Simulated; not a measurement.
The uranium ion U+, 91 electrons, occupied as [Rn] 5f3 7s1 6f1 (not the ground configuration). Method: non-relativistic Kohn-Sham, PBE, spin-unpolarised, spherical densities, point nucleus; relativity is left out, which matters for an element this heavy; computed with a radial shooting solver on a logarithmic mesh with Libxc functionals.

Radial electron density D(r) = 4 pi r^2 rho(r):

| r (bohr) | D(r) (e/bohr) |
|---|---|
| 0.002518 | 28.19 |
| 0.003003 | 36.67 |
| 0.003552 | 46.40 |
| 0.004202 | 57.65 |
| 0.00501 | 70.74 |
| 0.005927 | 83.83 |
| 0.007011 | 96.50 |
| 0.008294 | 107.5 |
| 0.00989 | 115.7 |
| 0.0117 | 119.2 |
| 0.01384 | 118.6 |
| 0.01637 | 114.9 |
| 0.01952 | 111.2 |
| 0.02309 | 111.8 |
| 0.02732 | 119.8 |
| 0.03231 | 135.3 |
| 0.03853 | 154.9 |
| 0.04558 | 168.6 |
| 0.05392 | 170.3 |
| 0.0643 | 159.9 |
| 0.07606 | 148.3 |
| 0.08997 | 147.1 |
| 0.1064 | 157.8 |
| 0.1269 | 166.2 |
| 0.1501 | 155.0 |
| 0.1776 | 128.2 |
| 0.2101 | 109.1 |
| 0.2505 | 112.9 |
| 0.2963 | 123.0 |
| 0.3505 | 112.8 |
| 0.418 | 79.47 |
| 0.4945 | 50.19 |
| 0.5849 | 38.98 |
| 0.6919 | 38.08 |
| 0.8251 | 33.46 |
| 0.976 | 23.85 |
| 1.155 | 15.46 |
| 1.366 | 11.15 |
| 1.629 | 8.802 |
| 1.927 | 6.374 |
| 2.279 | 3.763 |
| 2.696 | 1.856 |
| 3.215 | 0.8841 |
| 3.803 | 0.5480 |
| 4.498 | 0.3995 |
| 5.364 | 0.2859 |
| 6.345 | 0.2097 |
| 7.506 | 0.1597 |
| 8.879 | 0.1131 |
| 10.59 | 0.06252 |
| 12.53 | 0.02673 |
| 14.82 | 0.008157 |
| 17.53 | 0.001636 |
| 20.9 | 0.0001805 |

D(r) has 4 maxima, at r = 0.0124, 0.0506, 0.127, 0.304 bohr, and minima at 0.0210, 0.0837, 0.222 bohr, inside which lie 1.91, 11.39, 30.91 electrons.

Time and hardware: the run behind this needed 0.15 s of wall time on one thread of Arm Neoverse V2. The host was shared with other jobs, which can slow a run.
